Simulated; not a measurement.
Reactions of C₈H₁₅N (`CCCCCCCC#N`).

Isolated molecules relaxed with PBE0-D4/def2-TZVP; ΔE leaves out vibrations. CCSD(T)/CBS adds triple-zeta CCSD(T) − MP2 to the extrapolated MP2 energy (def2 sets, frozen cores). This one scheme is used for every species. DFT in def2-TZVPP. One conformer a species, not always the lowest. Close contacts that the SMILES don't draw, and that count in the energies: O···B 1.68 Å in `BCO`.

| reaction | r2SCAN-D4 (eV) | HF/CBS(def2) (eV) |
| --- | --- | --- |
| `CCCCCCCC#N` + `CCCCC` → `CCCCCCCCCC#N` + `CCC` | 0.18 | 0.38 |
| `CCCCCCCC#N` + CH₃OH → `COCCC#N` + `CCCCC` | 0.34 | 0.33 |
| `CCCCCCCC#N` + `CCCCCC` → `CCCCCCCCCC#N` + `CCCC` | 0.15 | 0.28 |
| `CCCCCCCC#N` + `CCCS` → `CCCCCCCCCCS` + `C#N` | 0.52 | 0.59 |
| `CCCCCCCC#N` + H–F → `CCCCF` + `CCCC#N` | 0.26 | 0.08 |
| `CCCCCCCC#N` + `OCF` → `N#CCOCF` + `CCCCCC` | 0.67 | 0.69 |
| `CCCCCCCC#N` + H₂ → `CCCCC#N` + `CCC` | -0.66 | -0.90 |
| `CCCCCCCC#N` + `BCO` → `BCOC#N` + `CCCCCCC` | 0.61 | 0.30 |
| `CCCCCCCC#N` + HCl → `CCCCCCl` + `CCC#N` | 0.12 | 0.07 |
| `CCCCCCCC#N` + `CCS` → `CCCSCC` + `CCCCC#N` | -0.04 | 0.08 |

(1) Give the CCSD(T)/CBS values in the same order. (Best estimate.)

Largest T1 diagnostic: 0.014, for `C#N`.

Results:

(1) The program gave: 0.17, 0.43, 0.14, 0.40, 0.44, 0.72, -0.62, 0.72, 0.17, -0.01 eV.

Wall times of runs on species here: PBE0-D4/def2-TZVP vibrational analysis (15 runs), 0.15 s to 3.5 min each. They ran on 2 to 4 threads of various AMD EPYC, Arm Neoverse and Intel Xeon processors (where recorded), plus one NVIDIA H100 GPU for one of the runs. Some shared hosts and GPUs; development build.
